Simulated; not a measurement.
Task: These are the eigenvalues of the occupied orbitals of an atom or ion with whole-number occupations (hartree). All-electron calculation, Dirac Kohn-Sham, PBE, spin-unpolarised, spherical densities, finite nucleus; Fermi nuclear charge, rms radius of each element as measured or else 0.836 A^(1/3) + 0.57 fm. Program: a radial shooting solver on a logarithmic mesh with Libxc functionals.

1s1/2: -4965.308
2s1/2: -950.5030
2p1/2: -919.8845
2p3/2: -726.3694
3s1/2: -244.8469
3p1/2: -230.5658
3p3/2: -185.2431
3d3/2: -162.6350
3d5/2: -153.7922
4s1/2: -64.75452
4p1/2: -58.13035
4p3/2: -45.94201
4d3/2: -35.43014
4d5/2: -33.24226
4f5/2: -19.39399
4f7/2: -18.79442
5s1/2: -14.89835
5p1/2: -12.19417
5p3/2: -9.10004
5d3/2: -5.13088
5d5/2: -4.67126
6s1/2: -2.28840
6p1/2: -1.49472
6p3/2: -1.02151
5f5/2: -0.41430
5f7/2: -0.35515
7s1/2: -0.34302

Which element is it, and in what charge state? The configuration may be excited. Open shells, if any, fill j = l - 1/2 first.

Result: Z = 98, californium, charge +1: Cf+ in [Rn] 5f10 7s1. The list shows which subshells hold electrons but not how many an open one holds; the 1s level, -4965.3 hartree, gives Z - s = 99.7 by -(Z - s)^2/2, which with screening and relativity narrows Z to a few neighbours, and the depths of the outer levels then fix element, charge and occupations together.

Run time: the calculation behind this needed 0.21 s on one thread (processor not recorded).
